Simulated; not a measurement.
All-electron atom: Cf1.6+ in [Kr] 4d10 4f14 5s2 5p5.4 5d10 5f10 6s2 6p6 7s1 (fractional occupations, a model configuration). Method: scalar-relativistic Kohn-Sham, LDA (Slater exchange, Perdew-Wang correlation), spin-unpolarised, spherical densities, point nucleus; computed with a radial shooting solver on a logarithmic mesh with Libxc functionals.

Radial electron density D(r) = 4 pi r^2 rho(r):

```
   r/bohr * D(r) (the largest magnitude, 195, reaches the edge; | marks zero)
 0.001548 |              *
 0.002115 |                   *
 0.002889 |                          *
 0.003979 |                                *
 0.005436 |                                      *
 0.007426 |                                        *
  0.01023 |                                      *
  0.01397 |                                   *
  0.01909 |                                    *
  0.02629 |                                             *
  0.03591 |                                                      *
  0.04906 |                                                  *
  0.06756 |                                           *
   0.0923 |                                                  *
   0.1261 |                                                  *
   0.1736 |                                  *
   0.2372 |                                      *
   0.3241 |                                 *
   0.4463 |               *
   0.6097 |            *
    0.833 |         *
    1.147 |     *
    1.567 |  *
    2.141 |*
    2.948 *
    4.028 *
    5.503 *
    7.578 *
```

D(r) has 4 maxima, at r = 0.00749, 0.0386, 0.109, 0.263 bohr, and minima at 0.0156, 0.0681, 0.190 bohr, inside which lie 1.83, 10.75, 30.20 electrons.

Run time: the calculation behind this took 0.21 s of wall time on one thread (processor not recorded).
